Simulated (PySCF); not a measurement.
# What settings do to a single point of Re2O7

The sound run of Re2O7 (singlet) uses PySCF 2.14.0, RKS PBE0, Re def2-SVP with ECP60, O def2-SVP; non-relativistic Hamiltonian with scalar-relativistic core potentials where named; density fitting; no spin-orbit coupling, grid (50, 194), threshold 1e-8 Eh and 55 cycles, at the relaxed geometry:

```xyz
9

Re   -0.0358    0.4698    1.8181
Re   -0.0358   -0.4698   -1.8181
O    -0.0394    0.0000    0.0000
O    -1.2803    1.5666    2.1465
O    -1.2803   -1.5666   -2.1465
O     1.4357    1.1889    2.2384
O    -0.2584   -0.9006    2.7833
O    -0.2584    0.9006   -2.7833
O     1.4357   -1.1889   -2.2384
```

There Re1 has a Mulliken charge of 1.37 e and the dipole about the centre of mass is 0.01 D. Each run below changes one thing and starts from free metal ions and neutral atoms unless it says otherwise; with 55 cycles, smearing, a level shift and second-order steps follow where DIIS fails, and their cycles count. Energy shifts count from the sound run.

| change | outcome | cycles | energy shift (eV) | largest force component (eV/Å) | charge on Re1 (e) | dipole about the centre of mass (D) |
| --- | --- | --- | --- | --- | --- | --- |
| all coordinates × 1.05 | converged | 12 | 1.51 | 3.93 | 1.36 | 0.01 |

**Question.** One further run converged with energy shift (eV) -0.0071, largest force component (eV/Å) 0.08, charge on Re1 (e) 1.37, dipole about the centre of mass (D) 0.01. Which change was it?
A. O8 put 0.5 Å from Re1, limit 64 cycles
B. grid (40, 110)
C. start from the bare core Hamiltonian, limit 73 cycles

**Answer.** B.

**Question.** And the other changes listed?

**Answer.** 
```json
{"change": "start from the bare core Hamiltonian, limit 73 cycles", "outcome": "converged", "cycles": "17", "energy shift (eV)": "0.0000", "largest force component (eV/Å)": "0.01", "charge on Re1 (e)": "1.37", "dipole about the centre of mass (D)": "0.01"}
{"change": "O8 put 0.5 Å from Re1, limit 64 cycles", "outcome": "converged", "cycles": "17", "energy shift (eV)": "959.32", "largest force component (eV/Å)": "5334.36", "charge on Re1 (e)": "1.41", "dipole about the centre of mass (D)": "2.16"}
```

Unsound on purpose, so not properties of the compound: O8 put 0.5 Å from Re1, limit 64 cycles.

Forces carry noise of the integration grid, about 0.01 to 0.03 eV/Å.

No frequency check is given that shows the relaxed geometry to be a minimum, and it was reached by following one of several unstable modes of a saddle point. No other spin state of this charge was computed.

Run times: 7 timed runs behind this (inputs of 9 atoms) took 8.3 s to 3.7 min of wall time each (median 10 s), on 4 threads of AMD EPYC 7R43 (Zen 3). The hosts were shared with other jobs.
